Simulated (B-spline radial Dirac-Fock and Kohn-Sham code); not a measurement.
The computed values come from an atomic code on a B-spline grid: a relativistic independent-particle model: LDA orbitals of the hole state, radiative multipoles to third order, Auger rates from the Coulomb interaction with a continuum orbital, Dirac-Fock energies. Free neutral atoms.

Q: Order these holes by fluorescence yield, smallest first.
A. Mc L2 (2p1/2)
B. Hg M4 (3d3/2)
C. Xe K (1s)
D. Bi M4 (3d3/2)
E. Yb L3 (2p3/2)

A: B (0.0275), D (0.0319), E (0.221), A (0.638), C (0.889).
